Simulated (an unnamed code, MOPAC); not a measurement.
Enthalpy of formation at 298 K: 5 cases among fluorocarbons and fluorinated organics, in kcal/mol, species as SMILES. Terms: 6-311+G** with 5d; PM7 with its own dispersion and hydrogen-bond terms; non-relativistic; spin-orbit terms left out; six Cartesian d functions in 6-31G* and its kin unless marked 5d; open shells spin-unrestricted; no dispersion term unless named; valence correlation only. CBS marks a two-point X^-3 extrapolation of the correlation energy; Hartree-Fock from the larger set. The bracket is a focal-point correction in the basis named. First-principles rows: single points at B3LYP-D3(BJ) geometries (unnamed code), with unscaled harmonic terms from B3LYP/6-31G* (unnamed code) at its own minima, enthalpies of formation by atomisation with measured atoms. Semi-empirical rows: MOPAC heats of formation at their own minima for 298 K.

Coupled cluster (unnamed code) is a level with limits of its own, used here on species with T1 under 0.025 (0.045 for open shells) and stable references: (a) RI-MP2/CBS(aug-cc-pVTZ,aug-cc-pVQZ)+[CCSD(T)-MP2]/aug-cc-pVTZ; (b) RI-MP2/CBS(cc-pVTZ,cc-pVQZ)+[CCSD(T)-MP2]/cc-pVTZ; (c) CCSD(T)/CBS(aug-cc-pVTZ,aug-cc-pVQZ).

```
species                                                               atoms  coupled cluster  difference of PM7 (MOPAC)  difference of B3LYP/3-21G (unnamed code)  difference of B3LYP/6-31G* (unnamed code)  difference of PBE0/6-31G* (unnamed code)  difference of MP2/6-311+G** (unnamed code)  difference of B3LYP-D3(BJ)/def2-TZVPD (unnamed code + dftd3)  difference of wB97M-V/def2-TZVPD (unnamed code)
--------------------------------------------------------------------  -----  ---------------  -------------------------  ----------------------------------  -----------------------------------  ----------------------------------  ------------------------------------  ------------------------------------------------------  -----------------------------------------
F/C=C/F                                                                   6        -73.2 (a)                       -0.5                                15.2                                 -0.2                                -5.3                                  22.4                                                    -0.3                                       -1.7
O=CC(F)(F)F [2,2,2-trifluoroacetaldehyde]                                 7       -185.9 (a)                        1.2                                39.8                                 -0.2                                -9.5                                  20.0                                                     6.1                                       -1.8
C1(OC=C1)(F)F [2,2-difluorooxete]                                         8        -92.5 (a)                        2.6                                42.7                                  3.2                               -13.1                                  27.6                                                     5.3                                       -4.0
FCC(F)(F)F [1,1,1,2-tetrafluoroethane]                                    8       -219.1 (c)                       10.3                                28.7                                 -0.6                                -9.6                                  26.4                                                     7.4                                       -0.7
O=C[C@@H]1C[C@H]1F [cis-(1S,2R)-2-fluorocyclopropane-1-carbaldehyde]     11        -55.3 (b)                       -1.8                                41.2                                  3.4                               -14.4                                  36.7                                                    -1.0                                       -5.3
```

| level | cases | mean signed difference | mean absolute difference | median absolute difference | largest absolute difference |
|---|---|---|---|---|---|
| PM7 (MOPAC) | 5 | 2.36 | 3.28 | 1.80 | 10.3 |
| B3LYP/3-21G (unnamed code) | 5 | 33.52 | 33.52 | 39.80 | 42.7 |
| B3LYP/6-31G* (unnamed code) | 5 | 1.12 | 1.52 | 0.60 | 3.4 |
| PBE0/6-31G* (unnamed code) | 5 | -10.38 | 10.38 | 9.60 | 14.4 |
| MP2/6-311+G** (unnamed code) | 5 | 26.62 | 26.62 | 26.40 | 36.7 |
| B3LYP-D3(BJ)/def2-TZVPD (unnamed code + dftd3) | 5 | 3.50 | 4.02 | 5.30 | 7.4 |
| wB97M-V/def2-TZVPD (unnamed code) | 5 | -2.70 | 2.70 | 1.80 | 5.3 |

PM7 lies above in 3 of 5 cases and within 2 kcal/mol in 3; mean signed difference 2.36 kcal/mol, mean absolute 3.28 kcal/mol (0.85 over the 2 cases of up to 7 atoms, 4.90 over the larger). These figures hold for the species listed.

How the rows were picked: cases drawn at random among the computed members of the class with clean coupled-cluster diagnostics. The batch they came from held 15 cases of this property in the class: 10 with a tabulated value, 5 with clean coupled cluster alone, 0 with neither, which enter no statistics. The levels are drawn from those run on every case listed, the commonest habits more often. No case is left out for the size of its miss. Left out are saddle points of the reference geometry, anions that the best level run finds unbound, excited spin states, species near biochemistry, 298 K rows of species without real B3LYP wavenumbers, cases with under five habitual levels, runs that failed or that the program found above a lower state of the same kind, table entries that another table contradicts, and a share of species set aside by lot.
